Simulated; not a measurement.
All-electron atom: neutral copernicium in [Rn] 5f14 6d10 7s2 (a chosen configuration; the ground configuration is not known). Calculated with a radial shooting solver on a logarithmic mesh with Libxc functionals: scalar-relativistic Kohn-Sham, LDA (Slater exchange, Perdew-Wang correlation), spin-polarised, spherical densities, finite nucleus; Fermi nuclear charge, rms radius 6.07 fm (estimated from 0.836 A^(1/3) + 0.57 fm); hard spherical wall at 10 bohr.

Normalised radial functions P(r) = r R(r), r in bohr:

```
   r/bohr * 7s, o 6d (the largest magnitude, 0.838, reaches the edge; | marks zero, & curves that meet)
0.0006153                             o*
0.0008406                             o *
 0.001158                             o *
 0.001594                             o *
 0.002195                             o *
 0.002999                             o *
  0.00413                             o *
 0.005688                             o *
 0.007833                             o*
   0.0107                             &
  0.01474                           * |o
  0.02029                          *  |o
  0.02795                          *  |  o
  0.03818                            *|    o
  0.05258                             | *   o
  0.07241                             |   *  o
  0.09972                             |  &
   0.1362                          &  |
   0.1876                    o  *     |
   0.2584                       o     |*
   0.3558                             |      o*
   0.4861                             | *           o
   0.6694                   *         |  o
   0.9218             o       *       |
    1.269  o                          |       *
    1.734    o                        |                     *
    2.388             o               |                      *
    3.289                     o       |              *
    4.529                          o  |     *
    6.188                            o| *
    8.521                             &
```

7s: eigenvalue -9.548 eV, 6 radial nodes at r = 0.0101, 0.0446, 0.116, 0.251, 0.509, 1.10 bohr, <r> = 2.46 bohr, 90 % of the charge inside 3.62 bohr. 6d: eigenvalue -8.329 eV, 3 radial nodes at r = 0.118, 0.302, 0.709 bohr, <r> = 1.75 bohr, 90 % of the charge inside 2.69 bohr.

Run time: the calculation behind this took 0.36 s (wall time) on one thread (processor not recorded).
